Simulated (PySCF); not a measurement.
A side-by-side comparison of computed properties.

First species: C3H9ClSi2.
Numbering: `[CH3:1]/[CH:2]=[C:3](/[Cl:4])[SiH2:5][SiH3:6]` (hydrogens: H7, H8, H9 on C1; H10 on C2; H11, H12 on Si5; H13, H14, H15 on Si6)

Second species: C4H7Cl2FSi.
InChI=1S/C4H7Cl2FSi/c1-2(3(5)6)4(7)8/h3H,1,8H3/b4-2+

Levels: CAM-B3LYP/def2-SVPD for dipole moment, HOMO energy, LUMO energy, HOMO–LUMO gap, static isotropic polarisability and electronic spatial extent ⟨r²⟩ about the centre of nuclear charge; TDDFT CAM-B3LYP/def2-SVPD for lowest singlet excitation; TDA CAM-B3LYP/def2-SVPD for lowest triplet excitation (Tamm–Dancoff); GFN2-xTB for rotational constant A and rotational constant C. Geometries: GFN2-xTB. Each structure is a single optimised conformer of the isolated species, non-relativistic unless stated; the electronic structure was computed with PySCF and density fitting.

Dipoles, sizes and rotational constants follow the conformer. The torsions of the flexible species, by atom-mapped SMILES:
- `[CH3:1]/[CH:2]=[C:3](/[Cl:4])[SiH2:5][SiH3:6]`: C2–C3–Si5–Si6 89°
- `[CH3:1]/[C:2](=[C:3](/[F:4])[SiH3:5])[CH:6]([Cl:7])[Cl:8]`: C1–C2–C6–Cl7 -60°

Values for the first species:

| Quantity | Value |
| --- | --- |
| Dipole moment | 2.04 D |
| HOMO energy | -8.45 eV |
| LUMO energy | 0.49 eV |
| HOMO–LUMO gap | 8.94 eV |
| Lowest singlet excitation | 6.12 eV |
| Lowest triplet excitation (Tamm–Dancoff) | 3.94 eV |
| Static isotropic polarisability | 108.0 au |
| Electronic spatial extent ⟨r²⟩ about the centre of nuclear charge | 1394 bohr² |
| Rotational constant A | 1.940 GHz |
| Rotational constant C | 0.886 GHz |

(1) Estimate the same properties for the second species, and the change in each.

## Answers

(1) 
| property | first | second | second less first |
| --- | --- | --- | --- |
| dipole moment | 2.04 D | 2.43 D | +0.39 D |
| HOMO energy | -8.45 eV | -9.01 eV | -0.56 eV |
| LUMO energy | 0.49 eV | -0.04 eV | -0.53 eV |
| HOMO–LUMO gap | 8.94 eV | 8.97 eV | +0.03 eV |
| lowest singlet excitation | 6.12 eV | 6.20 eV | +0.08 eV |
| lowest triplet excitation (Tamm–Dancoff) | 3.94 eV | 3.88 eV | -0.06 eV |
| static isotropic polarisability | 108.0 au | 105.3 au | -2.7 au |
| electronic spatial extent ⟨r²⟩ about the centre of nuclear charge | 1394 bohr² | 1950 bohr² | +556 bohr² |
| rotational constant A | 1.940 GHz | 1.843 GHz | -0.097 GHz |
| rotational constant C | 0.886 GHz | 0.607 GHz | -0.279 GHz |

On the first: The vertical singlet–triplet gap S1 − T1 is 2.18 eV (TDDFT singlet less Tamm–Dancoff triplet; S1: HOMO→LUMO, weight 0.79; T1: HOMO→LUMO, weight 0.82). In wavenumbers S1 is 49400 cm⁻¹ (1 eV = 8065.54 cm⁻¹).

On the second: The vertical singlet–triplet gap S1 − T1 is 2.32 eV (TDDFT singlet less Tamm–Dancoff triplet; S1: HOMO→LUMO, weight 0.97; T1: HOMO→LUMO, weight 0.88). The principal polarisabilities are 90.2, 94.1 and 131.7 au; their mean is the isotropic value.

Time and hardware: of two timed runs behind this (TDDFT CAM-B3LYP/def2-SVPD; inputs of 15 atoms), the shorter took 46 s of wall time and the longer 2 min, on one thread of Arm Neoverse N1 or Arm Neoverse V1. The hosts were shared with other jobs.
